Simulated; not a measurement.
The aim was a calculation of boron atom (B), doublet with CCSD/def2-SV(P).

Here is a job for the program.
Input:
```yaml
crystal:
  periodic: [false, false, false]
  atoms:
    - {symbol: B, position_ang: [0.00000000, 0.00000000, 0.00000000]}
basis:
  gaussian:
    orbitals: def2-SV_P_.json
magnetization: {spin_polarized: true, initial_magnetization: 1}
correlation: {method: ccsd}
accuracy: tight
```
The basis file holds def2-SV(P) in the JSON format of the Basis Set Exchange.

The log (banner, timings and long lists left out):

```
Error: YAML parse error: error: line 10 column 1: unknown variant `tight`, expected one of low, medium, high
  --> <input>:10:1
   |
 8 | magnetization: {spin_polarized: true, initial_magnetization: 1}
 9 | correlation: {method: ccsd}
10 | accuracy: tight
   | ^ unknown variant `tight`, expected one of low, medium, high
```

Question: Diagnose this run.

Answer: accuracy has a value that isn't offered. The program stops before any SCF cycle: `Error: YAML parse error: error: line 10 column 1: unknown variant 'tight', expected one of low, medium, high`. Mend: low, medium or high.
```diff
 correlation: {method: ccsd}
-accuracy: tight
```
The mended run converges to -24.55745 Eh.
